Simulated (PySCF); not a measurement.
Orbital energies, ionisation energy and electron affinity

Species: trans-RuI2(CO)4, C₄I₂O₄Ru (singlet state).
Cartesian coordinates in Å at the PBE0-D3(BJ)/def2-SVP level; atoms count from 1:
```
atom  x, y, z in Å
Ru1    0.008   -0.008    0.003
I2     0.061   -0.004    2.725
I3    -0.045   -0.008   -2.719
C4     1.962   -0.020   -0.035
O5     3.094   -0.027   -0.057
C6    -1.946    0.004    0.034
O7    -3.077    0.010    0.050
C8     0.021    1.947    0.002
O9     0.031    3.078    0.001
C10   -0.002   -1.963    0.010
O11   -0.008   -3.094    0.016
```

Level: CAM-B3LYP/def2-SVPD (PySCF). Frontier orbitals with their largest atomic shares (Löwdin; up to four atoms above 4 %):

```csv
orbital,ε (eV),main atoms
HOMO−3,-8.65,"I2 46 %, I3 46 %"
HOMO−2,-8.65,"I3 46 %, I2 45 %"
HOMO−1,-8.21,?
HOMO,-8.21,?
LUMO,-1.62,"Ru1 45 %, I3 24 %, I2 23 %"
LUMO+1,-1.52,"C6 11 %, C10 11 %, C4 11 %, C8 11 %"
LUMO+2,-1.18,"C4 23 %, C6 23 %, O5 16 %, O7 16 %"
```

**Question.** What vertical ionisation energy does ΔSCF give, and how far is −ε(HOMO) from it?

**Answer.** ΔSCF: 8.86 eV (855 kJ/mol; threshold wavelength 140 nm); ⟨S²⟩ of the doublet left behind is 0.757, against 0.75 for a pure doublet. −ε(HOMO) is 8.21 eV, 0.65 eV below it. In exact Kohn–Sham theory the two would be equal; CAM-B3LYP (range-separated hybrid) falls short of its own ΔSCF value by 7 %. Holes in the HOMO−1 and HOMO−2 were tried too where these lie within 1.2 eV of the HOMO; the lowest converged state counts.

**Question.** On which atoms does the HOMO lie?

**Answer.** HOMO: I2 42 %, I3 42 %, Ru1 14 %; HOMO−1: I2 42 %, I3 42 %, Ru1 14 %. These 2 orbitals lie within 0.02 eV of one another; within a degenerate set any mixture serves as well, and the shares of a single orbital can change with the mixture. The HOMO−2 lies 0.44 eV lower.

**Question.** And the vertical electron affinity, the fundamental gap, Mulliken's electronegativity and the hardness (with the factor ½)?

**Answer.** EA = 1.43 eV by ΔSCF (−ε(LUMO) = 1.62 eV). IE − EA = 7.43 eV against an orbital gap of 6.59 eV; (IE + EA)/2 = 5.14 eV; (IE − EA)/2 = 3.71 eV.

**Question.** What total energies stand behind the ΔSCF value?

**Answer.** E(N) = -1143.25930 Eh and E(N − 1) = -1142.93359 Eh at the same geometry, 0.32571 Eh apart. With one more electron, E(N + 1) = -1143.31181 Eh.

**Question.** With α = 168.7 au, estimate the like-pair dispersion coefficient by London's formula C6 = (3/4)α²I.

**Answer.** I = 0.3257 Eh, so C6 ≈ 6960 au, a rough estimate.

Geometry: PBE0-D3(BJ)/def2-SVP; no solvent, vibrations or thermal averaging. Atoms past krypton carry effective core potentials; spin–orbit coupling is left out.

Time and hardware: the TDDFT CAM-B3LYP/def2-SVPD run behind this (11 atoms in its input) took 9.7 min of wall time on one thread of Arm Neoverse V1, with a peak memory of 1.8 GiB. The host was shared with other jobs, which can slow a run.
